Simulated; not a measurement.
## Molecular dynamics of B₂H₆OSi

Input file:

```yaml
crystal:
  periodic: [false, false, false]
  atoms:
    - { symbol: B, position_ang: [-1.56722, 1.330758, 0.664107] }
    - { symbol: O, position_ang: [-0.263947, 1.110014, 0.325031] }
    - { symbol: Si, position_ang: [0.375323, -0.085729, -0.714851] }
    - { symbol: B, position_ang: [1.536511, -1.425486, 0.243115] }
    - { symbol: H, position_ang: [-2.451378, 0.644346, 0.191498] }
    - { symbol: H, position_ang: [-1.794581, 2.225913, 1.444872] }
    - { symbol: H, position_ang: [-0.750825, -0.788354, -1.430423] }
    - { symbol: H, position_ang: [1.194778, 0.643066, -1.744743] }
    - { symbol: H, position_ang: [2.062626, -2.297404, -0.405791] }
    - { symbol: H, position_ang: [1.741813, -1.408324, 1.430085] }
basis:
  gaussian: { orbitals: "6-31G*" }
hamiltonian:
  xc: revpbe
  dispersion: d4
md:
  timestep: 0.5
  n_steps: 150
  ensemble: nve
  temperature: 200.0
  initial_velocities: maxwell_boltzmann
  seed: 384282
  masses: [{ species: H, mass: 3.016 }]
scf:
  lower_state_search: "off"
```

Launched with:

```bash
$ dft run input.yaml --threads 1 --pin off --max-ram 2048MiB --backend cpu --events-out ev --progress --plain --runs-dir out
```

It starts from a relaxed structure.

Output, in part (one step line in 2, the closing report, with atoms numbered from 0):

```
md step     0: t =     0.00 fs  T =   200.0 K  F+E_penalty+E_count = -11372.50648926 eV  E_kin = 0.206816 eV  conserved = -11372.29967326 eV  (17 SCF iters)
md step     2: t =     1.00 fs  T =   195.5 K  F+E_penalty+E_count = -11372.50180009 eV  E_kin = 0.202146 eV  conserved = -11372.29965435 eV  (20 SCF iters)
md step     4: t =     2.00 fs  T =   182.9 K  F+E_penalty+E_count = -11372.48876363 eV  E_kin = 0.189153 eV  conserved = -11372.29961091 eV  (20 SCF iters)
md step     6: t =     3.00 fs  T =   164.9 K  F+E_penalty+E_count = -11372.47005223 eV  E_kin = 0.170495 eV  conserved = -11372.29955744 eV  (20 SCF iters)
md step     8: t =     4.00 fs  T =   144.6 K  F+E_penalty+E_count = -11372.44898655 eV  E_kin = 0.149478 eV  conserved = -11372.29950872 eV  (20 SCF iters)
md step    10: t =     5.00 fs  T =   124.9 K  F+E_penalty+E_count = -11372.42863078 eV  E_kin = 0.129156 eV  conserved = -11372.29947492 eV  (13 SCF iters)
md step    12: t =     6.00 fs  T =   108.0 K  F+E_penalty+E_count = -11372.41112074 eV  E_kin = 0.111659 eV  conserved = -11372.29946142 eV  (13 SCF iters)
md step    14: t =     7.00 fs  T =    94.6 K  F+E_penalty+E_count = -11372.39732335 eV  E_kin = 0.097855 eV  conserved = -11372.29946794 eV  (13 SCF iters)
md step    16: t =     8.00 fs  T =    84.5 K  F+E_penalty+E_count = -11372.38684745 eV  E_kin = 0.087358 eV  conserved = -11372.29948945 eV  (13 SCF iters)
md step    18: t =     9.00 fs  T =    76.3 K  F+E_penalty+E_count = -11372.37837614 eV  E_kin = 0.078860 eV  conserved = -11372.29951653 eV  (13 SCF iters)
md step    20: t =    10.00 fs  T =    68.4 K  F+E_penalty+E_count = -11372.37026536 eV  E_kin = 0.070728 eV  conserved = -11372.29953735 eV  (13 SCF iters)
md step    22: t =    11.00 fs  T =    59.7 K  F+E_penalty+E_count = -11372.36129762 eV  E_kin = 0.061757 eV  conserved = -11372.29954049 eV  (13 SCF iters)
md step    24: t =    12.00 fs  T =    50.2 K  F+E_penalty+E_count = -11372.35138728 eV  E_kin = 0.051868 eV  conserved = -11372.29951931 eV  (13 SCF iters)
md step    26: t =    13.00 fs  T =    41.1 K  F+E_penalty+E_count = -11372.34193664 eV  E_kin = 0.042458 eV  conserved = -11372.29947825 eV  (13 SCF iters)
md step    28: t =    14.00 fs  T =    34.9 K  F+E_penalty+E_count = -11372.33554257 eV  E_kin = 0.036109 eV  conserved = -11372.29943321 eV  (13 SCF iters)
md step    30: t =    15.00 fs  T =    34.4 K  F+E_penalty+E_count = -11372.33499453 eV  E_kin = 0.035588 eV  conserved = -11372.29940633 eV  (13 SCF iters)
md step    32: t =    16.00 fs  T =    41.1 K  F+E_penalty+E_count = -11372.34192847 eV  E_kin = 0.042514 eV  conserved = -11372.29941408 eV  (13 SCF iters)
md step    34: t =    17.00 fs  T =    54.5 K  F+E_penalty+E_count = -11372.35584698 eV  E_kin = 0.056390 eV  conserved = -11372.29945661 eV  (13 SCF iters)
md step    36: t =    18.00 fs  T =    72.1 K  F+E_penalty+E_count = -11372.37411553 eV  E_kin = 0.074598 eV  conserved = -11372.29951727 eV  (13 SCF iters)
md step    38: t =    19.00 fs  T =    90.3 K  F+E_penalty+E_count = -11372.39297235 eV  E_kin = 0.093400 eV  conserved = -11372.29957209 eV  (13 SCF iters)
md step    40: t =    20.00 fs  T =   105.8 K  F+E_penalty+E_count = -11372.40897985 eV  E_kin = 0.109377 eV  conserved = -11372.29960266 eV  (20 SCF iters)
md step    42: t =    21.00 fs  T =   116.6 K  F+E_penalty+E_count = -11372.42016324 eV  E_kin = 0.120560 eV  conserved = -11372.29960345 eV  (20 SCF iters)
md step    44: t =    22.00 fs  T =   122.6 K  F+E_penalty+E_count = -11372.42638693 eV  E_kin = 0.126806 eV  conserved = -11372.29958137 eV  (20 SCF iters)
md step    46: t =    23.00 fs  T =   125.2 K  F+E_penalty+E_count = -11372.42898217 eV  E_kin = 0.129433 eV  conserved = -11372.29954883 eV  (13 SCF iters)
md step    48: t =    24.00 fs  T =   126.1 K  F+E_penalty+E_count = -11372.42995282 eV  E_kin = 0.130434 eV  conserved = -11372.29951922 eV  (13 SCF iters)
md step    50: t =    25.00 fs  T =   127.3 K  F+E_penalty+E_count = -11372.43113347 eV  E_kin = 0.131631 eV  conserved = -11372.29950264 eV  (13 SCF iters)
md step    52: t =    26.00 fs  T =   129.7 K  F+E_penalty+E_count = -11372.43357157 eV  E_kin = 0.134069 eV  conserved = -11372.29950300 eV  (13 SCF iters)
md step    54: t =    27.00 fs  T =   133.2 K  F+E_penalty+E_count = -11372.43725467 eV  E_kin = 0.137736 eV  conserved = -11372.29951917 eV  (13 SCF iters)
md step    56: t =    28.00 fs  T =   137.0 K  F+E_penalty+E_count = -11372.44117780 eV  E_kin = 0.141632 eV  conserved = -11372.29954577 eV  (20 SCF iters)
md step    58: t =    29.00 fs  T =   139.4 K  F+E_penalty+E_count = -11372.44369163 eV  E_kin = 0.144117 eV  conserved = -11372.29957433 eV  (20 SCF iters)
md step    60: t =    30.00 fs  T =   138.7 K  F+E_penalty+E_count = -11372.44305094 eV  E_kin = 0.143456 eV  conserved = -11372.29959453 eV  (20 SCF iters)
md step    62: t =    31.00 fs  T =   133.9 K  F+E_penalty+E_count = -11372.43806241 eV  E_kin = 0.138465 eV  conserved = -11372.29959697 eV  (20 SCF iters)
md step    64: t =    32.00 fs  T =   124.8 K  F+E_penalty+E_count = -11372.42867068 eV  E_kin = 0.129094 eV  conserved = -11372.29957640 eV  (20 SCF iters)
md step    66: t =    33.00 fs  T =   112.9 K  F+E_penalty+E_count = -11372.41624981 eV  E_kin = 0.116714 eV  conserved = -11372.29953618 eV  (20 SCF iters)
md step    68: t =    34.00 fs  T =   100.4 K  F+E_penalty+E_count = -11372.40335712 eV  E_kin = 0.103867 eV  conserved = -11372.29948994 eV  (13 SCF iters)
md step    70: t =    35.00 fs  T =    90.3 K  F+E_penalty+E_count = -11372.39287893 eV  E_kin = 0.093422 eV  conserved = -11372.29945708 eV  (13 SCF iters)
md step    72: t =    36.00 fs  T =    84.5 K  F+E_penalty+E_count = -11372.38685062 eV  E_kin = 0.087398 eV  conserved = -11372.29945237 eV  (13 SCF iters)
md step    74: t =    37.00 fs  T =    83.2 K  F+E_penalty+E_count = -11372.38555563 eV  E_kin = 0.086078 eV  conserved = -11372.29947760 eV  (13 SCF iters)
md step    76: t =    38.00 fs  T =    85.0 K  F+E_penalty+E_count = -11372.38746351 eV  E_kin = 0.087946 eV  conserved = -11372.29951796 eV  (13 SCF iters)
md step    78: t =    39.00 fs  T =    87.6 K  F+E_penalty+E_count = -11372.39009711 eV  E_kin = 0.090545 eV  conserved = -11372.29955242 eV  (20 SCF iters)
md step    80: t =    40.00 fs  T =    88.7 K  F+E_penalty+E_count = -11372.39131240 eV  E_kin = 0.091747 eV  conserved = -11372.29956493 eV  (20 SCF iters)
md step    82: t =    41.00 fs  T =    87.7 K  F+E_penalty+E_count = -11372.39025581 eV  E_kin = 0.090702 eV  conserved = -11372.29955386 eV  (20 SCF iters)
md step    84: t =    42.00 fs  T =    85.1 K  F+E_penalty+E_count = -11372.38752889 eV  E_kin = 0.088000 eV  conserved = -11372.29952857 eV  (20 SCF iters)
md step    86: t =    43.00 fs  T =    82.3 K  F+E_penalty+E_count = -11372.38462840 eV  E_kin = 0.085125 eV  conserved = -11372.29950312 eV  (13 SCF iters)
md step    88: t =    44.00 fs  T =    80.9 K  F+E_penalty+E_count = -11372.38310032 eV  E_kin = 0.083612 eV  conserved = -11372.29948812 eV  (13 SCF iters)
md step    90: t =    45.00 fs  T =    81.6 K  F+E_penalty+E_count = -11372.38388771 eV  E_kin = 0.084401 eV  conserved = -11372.29948660 eV  (13 SCF iters)
md step    92: t =    46.00 fs  T =    84.7 K  F+E_penalty+E_count = -11372.38710712 eV  E_kin = 0.087611 eV  conserved = -11372.29949592 eV  (13 SCF iters)
md step    94: t =    47.00 fs  T =    89.6 K  F+E_penalty+E_count = -11372.39218799 eV  E_kin = 0.092677 eV  conserved = -11372.29951107 eV  (13 SCF iters)
md step    96: t =    48.00 fs  T =    95.4 K  F+E_penalty+E_count = -11372.39816997 eV  E_kin = 0.098642 eV  conserved = -11372.29952770 eV  (13 SCF iters)
md step    98: t =    49.00 fs  T =   101.0 K  F+E_penalty+E_count = -11372.40399514 eV  E_kin = 0.104453 eV  conserved = -11372.29954223 eV  (13 SCF iters)
md step   100: t =    50.00 fs  T =   105.6 K  F+E_penalty+E_count = -11372.40875363 eV  E_kin = 0.109203 eV  conserved = -11372.29955104 eV  (13 SCF iters)
md step   102: t =    51.00 fs  T =   108.6 K  F+E_penalty+E_count = -11372.41190140 eV  E_kin = 0.112350 eV  conserved = -11372.29955166 eV  (13 SCF iters)
md step   104: t =    52.00 fs  T =   110.1 K  F+E_penalty+E_count = -11372.41342681 eV  E_kin = 0.113884 eV  conserved = -11372.29954331 eV  (13 SCF iters)
md step   106: t =    53.00 fs  T =   110.6 K  F+E_penalty+E_count = -11372.41387241 eV  E_kin = 0.114343 eV  conserved = -11372.29952917 eV  (13 SCF iters)
md step   108: t =    54.00 fs  T =   110.8 K  F+E_penalty+E_count = -11372.41410368 eV  E_kin = 0.114586 eV  conserved = -11372.29951748 eV  (13 SCF iters)
md step   110: t =    55.00 fs  T =   111.5 K  F+E_penalty+E_count = -11372.41483191 eV  E_kin = 0.115315 eV  conserved = -11372.29951643 eV  (13 SCF iters)
md step   112: t =    56.00 fs  T =   112.7 K  F+E_penalty+E_count = -11372.41610846 eV  E_kin = 0.116578 eV  conserved = -11372.29953014 eV  (13 SCF iters)
md step   114: t =    57.00 fs  T =   113.7 K  F+E_penalty+E_count = -11372.41711601 eV  E_kin = 0.117563 eV  conserved = -11372.29955282 eV  (20 SCF iters)
md step   116: t =    58.00 fs  T =   113.1 K  F+E_penalty+E_count = -11372.41648693 eV  E_kin = 0.116914 eV  conserved = -11372.29957263 eV  (20 SCF iters)
md step   118: t =    59.00 fs  T =   109.7 K  F+E_penalty+E_count = -11372.41304221 eV  E_kin = 0.113465 eV  conserved = -11372.29957691 eV  (20 SCF iters)
md step   120: t =    60.00 fs  T =   103.5 K  F+E_penalty+E_count = -11372.40654752 eV  E_kin = 0.106987 eV  conserved = -11372.29956094 eV  (20 SCF iters)
md step   122: t =    61.00 fs  T =    95.2 K  F+E_penalty+E_count = -11372.39801238 eV  E_kin = 0.098482 eV  conserved = -11372.29952996 eV  (13 SCF iters)
md step   124: t =    62.00 fs  T =    86.9 K  F+E_penalty+E_count = -11372.38932746 eV  E_kin = 0.089829 eV  conserved = -11372.29949831 eV  (13 SCF iters)
md step   126: t =    63.00 fs  T =    80.2 K  F+E_penalty+E_count = -11372.38242885 eV  E_kin = 0.082949 eV  conserved = -11372.29947961 eV  (13 SCF iters)
md step   128: t =    64.00 fs  T =    76.4 K  F+E_penalty+E_count = -11372.37847525 eV  E_kin = 0.078996 eV  conserved = -11372.29947971 eV  (13 SCF iters)
md step   130: t =    65.00 fs  T =    75.4 K  F+E_penalty+E_count = -11372.37747791 eV  E_kin = 0.077983 eV  conserved = -11372.29949461 eV  (13 SCF iters)
md step   132: t =    66.00 fs  T =    76.4 K  F+E_penalty+E_count = -11372.37851168 eV  E_kin = 0.078997 eV  conserved = -11372.29951507 eV  (13 SCF iters)
md step   134: t =    67.00 fs  T =    78.1 K  F+E_penalty+E_count = -11372.38028741 eV  E_kin = 0.080755 eV  conserved = -11372.29953196 eV  (13 SCF iters)
md step   136: t =    68.00 fs  T =    79.5 K  F+E_penalty+E_count = -11372.38173313 eV  E_kin = 0.082194 eV  conserved = -11372.29953922 eV  (13 SCF iters)
md step   138: t =    69.00 fs  T =    80.1 K  F+E_penalty+E_count = -11372.38234134 eV  E_kin = 0.082805 eV  conserved = -11372.29953663 eV  (13 SCF iters)
md step   140: t =    70.00 fs  T =    80.0 K  F+E_penalty+E_count = -11372.38223114 eV  E_kin = 0.082705 eV  conserved = -11372.29952616 eV  (13 SCF iters)
md step   142: t =    71.00 fs  T =    79.8 K  F+E_penalty+E_count = -11372.38202445 eV  E_kin = 0.082513 eV  conserved = -11372.29951164 eV  (13 SCF iters)
md step   144: t =    72.00 fs  T =    80.4 K  F+E_penalty+E_count = -11372.38263501 eV  E_kin = 0.083138 eV  conserved = -11372.29949652 eV  (13 SCF iters)
md step   146: t =    73.00 fs  T =    82.7 K  F+E_penalty+E_count = -11372.38502120 eV  E_kin = 0.085536 eV  conserved = -11372.29948519 eV  (13 SCF iters)
md step   148: t =    74.00 fs  T =    87.4 K  F+E_penalty+E_count = -11372.38989300 eV  E_kin = 0.090410 eV  conserved = -11372.29948260 eV  (13 SCF iters)
md step   150: t =    75.00 fs  T =    94.7 K  F+E_penalty+E_count = -11372.39738950 eV  E_kin = 0.097896 eV  conserved = -11372.29949324 eV  (13 SCF iters)
Total energy: -11372.39743437 eV, -417.9278972254 hartree
Atom 0 at    -1.581645     1.359110     0.613226 Å, force    -0.557732    -0.416367    -0.225682 eV/Å
Atom 1 at    -0.270415     1.109860     0.368220 Å, force     0.322850     0.308539     0.082555 eV/Å
Atom 2 at     0.350742    -0.061595    -0.691105 Å, force     0.897668    -1.092588     0.620134 eV/Å
Atom 3 at     1.586107    -1.468388     0.208290 Å, force    -0.224155    -0.162485    -0.812067 eV/Å
Atom 4 at    -2.423733     0.652261     0.080282 Å, force     0.023359     0.115095     0.047583 eV/Å
Atom 5 at    -1.903689     2.245987     1.350096 Å, force     0.113934     0.238251     0.196171 eV/Å
Atom 6 at    -0.776001    -0.808735    -1.312621 Å, force    -0.226867     0.060576    -0.329225 eV/Å
Atom 7 at     1.262367     0.611135    -1.664500 Å, force    -0.130952     0.205223    -0.259221 eV/Å
Atom 8 at     1.989238    -2.455433    -0.432804 Å, force    -0.321310     0.649808     0.223314 eV/Å
Atom 9 at     1.991400    -1.397738     1.322009 Å, force     0.103205     0.093948     0.456437 eV/Å
Dipole moment:     0.132180    -0.184365    -0.133446 e Å
```

The run went to its last step. The conserved energy stayed within 0.027 meV per atom of its start (net change 0.018 meV per atom), so the integration is sound. The temperature averaged 0.46 of the 200 K drawn at the start: a run that starts near a minimum puts about half its kinetic energy into the potential. A run of 0.075 ps of so small a system gives no equilibrium averages.

The same pairs are bonded in the first frame and the last. Pairs count as bonded within 1.25 times the sum of covalent radii (0.12 Å more for H–H).

Last frame:

```xyz
10
Properties=species:S:1:pos:R:3
B -1.582 1.359 0.613
O -0.270 1.110 0.368
Si 0.351 -0.062 -0.691
B 1.586 -1.468 0.208
H -2.424 0.652 0.080
H -1.904 2.246 1.350
H -0.776 -0.809 -1.313
H 1.262 0.611 -1.665
H 1.989 -2.455 -0.433
H 1.991 -1.398 1.322
```

Run time: 2 min on 1 thread of Intel(R) Xeon(R) 6975P-C (Granite Rapids) (shared host), peak memory 0.11 GiB.
